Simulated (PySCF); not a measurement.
**Quadrupole couplings in `CN(C)[SiH2][TeH]`, C$_{2}$H$_{9}$NSiTe**

Cartesian coordinates in Å; atom numbers follow the order of the lines, from 1:
```xyz
14

C    -1.055   -0.938    0.804
N    -0.270   -0.103   -0.071
C    -0.620    1.295   -0.020
Si    1.322   -0.590   -0.535
Te    3.095   -0.479    1.267
H    -0.921   -0.684    1.875
H    -2.130   -0.840    0.569
H    -0.784   -1.997    0.676
H    -1.682    1.439   -0.287
H    -0.469    1.740    0.985
H    -0.018    1.873   -0.738
H     1.742    0.280   -1.670
H     1.299   -2.036   -0.897
H     3.070    1.186    1.230
```

[PySCF 2.14 with density-fitted X2C routines: field gradients with picture change; PBE0/pcJ-1 (dyall-v2z on Te, pcJ-1 with s functions decontracted on Si), spin–orbit X2C-1e with SNSO screening, gas phase, finite nuclei, PBE0-D3(BJ)/def2-SVP geometry]

Quadrupole moments (barn): 14N 0.02044.

Question: Give Vzz, the asymmetry η and eQq/h.

Answer: 
```json
{"nucleus": "14N", "atoms": "N2", "Vzz (au)": "-1.045", "η": "0.36", "eQq/h (MHz)": "-5.02"}
```

Question: What do the heavy atoms' gradients become without picture change, and without relativity?

Answer: 
```tsv
atoms	with picture change	without	non-relativistic
Te5	-7.428	-8.044	-6.256
```

Vzz in au. Without picture change the untransformed operator acts on decoupled orbitals, whose amplitude near the nucleus is too large.

Of two timed runs behind this (inputs of 14 atoms), the shorter took 62 s of wall time and the longer 3.4 min, on one thread of Intel Xeon 6975P-C. The hosts were shared with other jobs, which can slow a run.
